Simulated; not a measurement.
A set of 12 reactions (ligand exchange), with CCSD(T)/CBS values in kJ/mol:

```tsv
reaction	ΔE
`O[SiH2]P[SiH3]` + `SS` → `O[SiH2]SS` + `[SiH3]P`	-39.5
`[CH3][SnH2][GaH2]` + `NB1CS1` → `[GaH2][NH]B1CS1` + `[CH3][SnH3]`	-3.9
`O/C(=C\F)[SiH2]F` + `O[SiH3]` → `F[SiH2]O[SiH3]` + `O/C=C\F`	-127.8
`N[SiH](O)S[SiH3]` + NH₃ → `N[SiH](N)O` + `[SiH3]S`	5.8
`C=N[BH][AlH][NH2]` + CH₃OH → `C[O][AlH][NH2]` + `BN=C`	-146.3
`CCOB(C)Cl` + `[SiH3]N[SiH3]` → `CB(Cl)N([SiH3])[SiH3]` + `CCO`	35.5
`BC/N=C/[SeH]` + `OBF` → `BOBF` + `C/N=C/[SeH]`	-113.4
`BCI` + HCl → `BCl` + `CI`	-62.2
`O[SiH](Cl)[GeH3]` + `N[SiH](O)O` → `O[SiH](O)N[SiH](O)Cl` + GeH₄	-78.7
`NC(O)(O)[SiH2]F` + `C=N` → `C=N[SiH2]F` + `NC(O)O`	-82.3
`OC(F)=C=N[SiH3]` + `OC(O)[SiH3]` → `OC([SiH3])O[SiH3]` + `N=C=C(O)F`	-35.2
`N[SiH](O)S[SiH3]` + `[OH][Al]([F])[SH]` → `[F][Al]([SH])[O][SiH3]` + `N[SiH](O)S`	-45.4
```

Isolated molecules relaxed with PBE0-D4/def2-TZVP; ΔE leaves out vibrations. CCSD(T)/CBS adds triple-zeta CCSD(T) − MP2 to the extrapolated MP2 energy (def2 sets, frozen cores). This one scheme is used for every species. Double bonds are as drawn, so ΔE can hold a change between cis and trans. Functionals use def2-TZVPP. B3LYP here is the variant with VWN-RPA as its local correlation; programs differ in this. Elements past krypton have def2 core potentials. For Ga, Ge, I, Se, Sn outer-core shells are correlated without core-valence functions, which leaves a few kJ/mol of doubt a bond. Scalar relativity is left out up to krypton. Each species was taken in one conformer, which may not be the lowest. Close contacts that the SMILES don't draw, and that count in the energies: I···B 2.50 Å in `BCI`.

Question: Give the mean, mean absolute and largest difference (level minus CCSD(T)/CBS, kJ/mol) for: PBE-D4, r2SCAN-D4, PBE0-D4, ωB97X-V, PBE, PBE0, B3LYP, HF/def2-TZVPP, SCS-MP2/def2-TZVPP, CCSD/def2-TZVPP, CCSD(T)/def2-TZVPP, MP2/def2-QZVPP, SCS-MP2/def2-QZVPP, MP2/CBS(def2). (Estimate.)

Answer: Computed: 
```json
{"level": "PBE-D4", "mean": "9.4", "mean absolute": "10.0", "largest": "22.2"}
{"level": "r2SCAN-D4", "mean": "1.8", "mean absolute": "2.2", "largest": "3.9"}
{"level": "PBE0-D4", "mean": "5.6", "mean absolute": "6.1", "largest": "13.4"}
{"level": "ωB97X-V", "mean": "-0.7", "mean absolute": "2.5", "largest": "-9.5"}
{"level": "PBE", "mean": "9.0", "mean absolute": "9.0", "largest": "20.7"}
{"level": "PBE0", "mean": "5.2", "mean absolute": "5.8", "largest": "12.0"}
{"level": "B3LYP", "mean": "-1.4", "mean absolute": "6.8", "largest": "14.1"}
{"level": "HF/def2-TZVPP", "mean": "-13.2", "mean absolute": "16.8", "largest": "-30.6"}
{"level": "SCS-MP2/def2-TZVPP", "mean": "-4.7", "mean absolute": "5.4", "largest": "-11.9"}
{"level": "CCSD/def2-TZVPP", "mean": "-3.5", "mean absolute": "4.2", "largest": "-8.5"}
{"level": "CCSD(T)/def2-TZVPP", "mean": "-1.8", "mean absolute": "2.0", "largest": "-7.5"}
{"level": "MP2/def2-QZVPP", "mean": "-1.6", "mean absolute": "3.2", "largest": "-8.7"}
{"level": "SCS-MP2/def2-QZVPP", "mean": "-4.1", "mean absolute": "4.9", "largest": "-11.9"}
{"level": "MP2/CBS(def2)", "mean": "-0.5", "mean absolute": "3.0", "largest": "-8.0"}
```

The largest T1 diagnostic in the set is 0.017, for `C=N[BH][AlH][NH2]` (customary mark 0.02).

CCSD(T)/CBS is a level of theory with its own doubt, and the functionals carry their triple-zeta basis error, so these figures describe this set and don't rank the functionals.

Wall-clock times of runs on species here (2 to 15 atoms): PBE-D4/def2-TZVPP single point (47 runs), 0.25 to 11 s each on 2 to 4 threads, plus one NVIDIA H100 GPU for 3 of the runs; r2SCAN-D4/def2-TZVPP single point (47 runs), 0.6 to 19 s each on 2 to 4 threads, plus one NVIDIA H100 GPU for 3 of the runs; wB97X-V/def2-TZVPP single point (47 runs), 0.6 to 33 s each on 2 to 4 threads, plus one NVIDIA H100 GPU for 3 of the runs; CCSD(T)/def2-QZVPP single point (13 runs), 0.95 to 87 s each on 2 to 4 threads, plus one NVIDIA H100 GPU for 4 of the runs; PBE0-D4/def2-TZVP relaxation (47 runs), 0.65 s to 3.3 min each on 2 to 4 threads, plus one NVIDIA H100 GPU for 4 of the runs; PBE0-D4/def2-TZVP vibrational analysis (36 runs), 1.5 s to 5.3 min each on 2 to 4 threads, plus one NVIDIA H100 GPU for 2 of the runs. They ran on various AMD EPYC, Arm Neoverse and Intel Xeon processors (where recorded). Some hosts and some GPUs were shared, so the times are rough. The program was a development build.
